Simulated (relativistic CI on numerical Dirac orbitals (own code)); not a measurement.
**Sensitivity of the levels of Th26+ to α and to the nuclear radius**

Computed by Dirac-Coulomb-Breit CI, orbitals from a KLI potential per configuration, derivatives by finite differences, unscaled Slater integrals, QED left out (own radial code, finite nucleus).

Configuration list (outside the closed core [Kr] 4d10): 4f14.5s2.5p2, 4f14.5s.5p3, 4f14.5s2.5p.5d, 4f14.5p4, 4f14.5s2.5d2, 4f14.5s.5p2.5d, 4f14.5s2.5p.5f, 4f12.5s2.5p4. Levels of other configurations are missing.

With x = (α/α₀)² − 1 an excitation energy changes as ω = ω₀ + qx; K = 2q/ω₀ is the relative enhancement. Terms are leading LS components, so labels can repeat. The field-shift factor is F = δν/δ⟨r²⟩ for the transition from the lowest level.

Lowest level 4f14.5s2.5p2 3P_0.

```tsv
Level	ω₀ (cm⁻¹)	q (cm⁻¹)	F (GHz/fm²)
4f14.5s2.5p2 3P_1	450438	656200	-279
4f14.5s2.5p2 1D_2	471623	655900	-279
4f14.5s2.5p2 3P_2	938556	1.314e+06	-572
4f14.5s.5p3 3P°_2	957081	779100	-2620
4f14.5s2.5p2 1S_0	984890	1.314e+06	-572
4f14.5s.5p3 3D°_1	1035167	774400	-2530
4f14.5s2.5p.5d 3F°_2	1251825	699300	-287
4f14.5s2.5p.5d 3D°_1	1340685	700700	-408
4f14.5s.5p3 5S°_2	1347997	1.118e+06	-1650
4f14.5s2.5p.5d 3F°_3	1370601	931200	-851
4f14.5s.5p3 3D°_2	1432207	1.087e+06	-1550
4f14.5s.5p3 3D°_3	1455624	1.278e+06	-2240
4f14.5s.5p3 3P°_0	1468684	1.417e+06	-2830
```

At this charge energies of transitions that change n are usually good to better than 1 %, and those within a shell (Δn = 0) to a few per cent.

Q: Which transition from the lowest level has the largest |K|?

A: 4f14.5s2.5p2 3P_1 at 450438 cm⁻¹, K = 2.91.
